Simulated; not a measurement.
The numbers below are computed, except where a source is named.
The rutherfordium ion Rf3+, configuration [Rn] 5f14 7s(up 0.5, down 0.5) (fractional occupations, a model configuration). Level of theory: scalar-relativistic Kohn-Sham, r2SCAN, spin-polarised, spherical densities, finite nucleus; meta-GGA in the generalised Kohn-Sham scheme; Fermi nuclear charge, rms radius 5.95 fm (estimated from 0.836 A^(1/3) + 0.57 fm) (a radial shooting solver on a logarithmic mesh with Libxc functionals).

X-ray form factor f0, the Fourier transform of the density (f0(0) = 101):

sin(theta)/lambda (1/angstrom),f0 (electrons)
0.05,100.074
0.1,97.493
0.15,93.729
0.2,89.286
0.25,84.557
0.3,79.812
0.4,70.926
0.5,63.341
0.6,57.097
0.8,47.665
1,40.889
1.25,34.591
1.5,29.601
2,21.762

The run behind this took 0.42 s on one thread (processor not recorded).
